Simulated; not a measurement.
Molecule: SiH$_{2}$Cl$_{2}$, net charge 0, triplet state. 
Coordinates optimised at B3LYP-D3(BJ)/def2-TZVP:
```xyz
5

Si    -0.1177    -0.2326    -0.4209
Cl     2.2099     0.0807     0.4149
Cl    -2.1459     0.0429     0.0105
H      0.4561     0.9397     0.4803
H      0.1031     0.2154    -1.8177
```
Charge 0, spin multiplicity 3.

**Question.** Give the harmonic wavenumbers at B3LYP-D3(BJ)/def2-TZVP (finite differences of forces, unscaled).

**Answer.** 91, 126, 258, 471, 704, 743, 811, 1662, 2195 cm⁻¹. Zero-point energy 10.1 kcal/mol.

**Question.** From these and the geometry, give the ideal-gas thermochemistry at 298.15 K and 1 atm (rigid rotor, harmonic oscillator).

**Answer.** Point group C1, rotational symmetry number 1. Rotational constants 36.32, 1.479, 1.432 GHz. S(trans) 39.75, S(rot) 25.84, S(vib) 9.81, S(elec, spin only) 2.18, S 77.6 cal/(mol K). H(298) - H(0) 3.90 kcal/mol; G - E(el) -9.1 kcal/mol.
